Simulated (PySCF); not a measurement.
# Relativistic terms along the 12-electron series

Hartree-Fock calculated with PySCF 2.14 for the closed shells 1s1/2, 2s1/2, 2p1/2, 2p3/2, 3s1/2, each ion in its own even-tempered s, p basis with a Gaussian nucleus. DC is four-component Dirac-Coulomb; Gaunt and Breit enter at first order (for levels, after relaxing the spinors in their mean field); X2C-1e keeps the bare 1/r₁₂; QED is absent.

Interval 2p3/2 − 2p1/2 (occupied levels) in eV:

```csv
ion,bare X2C-1e,screened X2C-1e,DC,DC+Breit,bare/DC+Breit,screened/DC+Breit
S⁴⁺,1.544,1.350,1.326,1.268,1.218,1.065
Ti¹⁰⁺,6.723,6.107,6.028,5.845,1.150,1.045
Cu¹⁷⁺,23.13,21.51,21.31,20.83,1.111,1.033
Kr²⁴⁺,59.85,56.45,56.05,55.03,1.088,1.026
Ag³⁵⁺,191.9,183.4,182.6,179.9,1.066,1.019
Cs⁴³⁺,382.3,367.6,366.5,361.8,1.057,1.016
Pm⁴⁹⁺,604.3,583.1,581.9,574.9,1.051,1.014
Er⁵⁶⁺,982.5,950.9,950.0,939.2,1.046,1.012
At⁷³⁺,2754,2678,2682,2654,1.038,1.009
Es⁸⁷⁺,5837,5686,5708,5650,1.033,1.006
```

The bare one-electron operator overshoots most at low Z (ratio 1.22 for S⁴⁺, 1.03 for Es⁸⁷⁺), because the two-electron spin-orbit terms, set mainly by the inner electrons, fall against the nuclear term as σ/Z; here (ratio − 1) × Z is 3.5 for the first ion and 3.3 for the last. From Z = 22 to 99 the DC+Breit interval grows as Z to the power 4.57.

Time and hardware: 10 timed runs behind this took 94 s to 4 min of wall time each (median 2.6 min), on one thread of various AMD EPYC, Arm Neoverse and Intel Xeon processors. The hosts were shared with other jobs.
